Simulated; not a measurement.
In XXIX, 21 electrons, occupied as [Ne] 3s1 3p6 3d3 4s1 (not the ground configuration). Method: scalar-relativistic Kohn-Sham, exchange-only r2SCAN, spin-polarised, spherical densities, finite nucleus; open shells are filled with parallel spins first (spin-orbit coupling, left out, can overturn this in heavy ions); meta-GGA in the generalised Kohn-Sham scheme; Fermi nuclear charge, rms radius 4.6156 fm; computed with a radial shooting solver on a logarithmic mesh with Libxc functionals.

Normalised radial functions P(r) = r R(r), r in bohr:

| r | 3d down |
|---|---|
| 0.001298 | 0.0000 |
| 0.00186 | 0.0000 |
| 0.002666 | 0.0001 |
| 0.003821 | 0.0003 |
| 0.005477 | 0.0007 |
| 0.007851 | 0.0020 |
| 0.01125 | 0.0053 |
| 0.01613 | 0.0142 |
| 0.02312 | 0.0367 |
| 0.03314 | 0.0910 |
| 0.04788 | 0.2166 |
| 0.06862 | 0.4644 |
| 0.09836 | 0.8857 |
| 0.141 | 1.4385 |
| 0.2021 | 1.8822 |
| 0.2896 | 1.8340 |
| 0.4151 | 1.1887 |
| 0.595 | 0.4316 |
| 0.8529 | 0.0687 |
| 1.222 | 0.0034 |
| 1.752 | 0.0000 |

3d down (empty): eigenvalue -1540.5 eV, 0 radial nodes, <r> = 0.284 bohr, 90 % of the charge inside 0.437 bohr.

Cost: the run behind this took 0.1 s on one thread (processor not recorded).
